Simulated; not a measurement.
Species: Sg2+. Configuration: [Rn] 5f14 6d0.5 7s1 7p2.5 (fractional occupations, a model configuration). Calculated with a radial shooting solver on a logarithmic mesh with Libxc functionals: scalar-relativistic Kohn-Sham, PBE, spin-unpolarised, spherical densities, finite nucleus; Fermi nuclear charge, rms radius 5.97 fm (estimated from 0.836 A^(1/3) + 0.57 fm).

Local quantities along the radius. ELF = 1/(1 + alpha^2) is the electron localisation function; alpha = (tau - tau_W)/tau_unif compares the Pauli kinetic energy density with that of the uniform gas. tau is taken from the large components.

```
   r/bohr * ELF (the largest magnitude, 1, reaches the edge; | marks zero)
0.0007603 |                                                      *
 0.001047 |                                                      *
 0.001442 |                                                      *
  0.00197 |                                                      *
 0.002713 |                                                      *
 0.003736 |                                                      *
 0.005104 |                                                     *
 0.007029 |                                                 *
 0.009602 |                                    *
  0.01322 |                   *
  0.01821 |                    *
  0.02488 |                                  *
  0.03426 |                                        *
   0.0468 |                             *
  0.06446 |                   *
  0.08876 |                                  *
   0.1213 |                                 *
    0.167 |                 *
     0.23 |                                    *
   0.3142 |                               *
   0.4327 |                 *
   0.5911 |                                  *
    0.814 |                           *
    1.121 |                           *
    1.531 |                      *
    2.109 |     *
    2.904 |                     *
    3.968 |                          *
    5.464 |      *
    7.465 *
```

On this mesh the ELF has minima near r = 0.016, 0.064, 0.17, 0.43, 0.96, 2.1 bohr, which separate the shells, and maxima near 0.034 (0.75), 0.10 (0.70), 0.27 (0.70), 0.59 (0.64), 1.3 (0.52), 3.4 (0.54).

The calculation behind this took 0.25 s on one thread of Intel Xeon Platinum 8488C. The host was shared, so the time is rough.
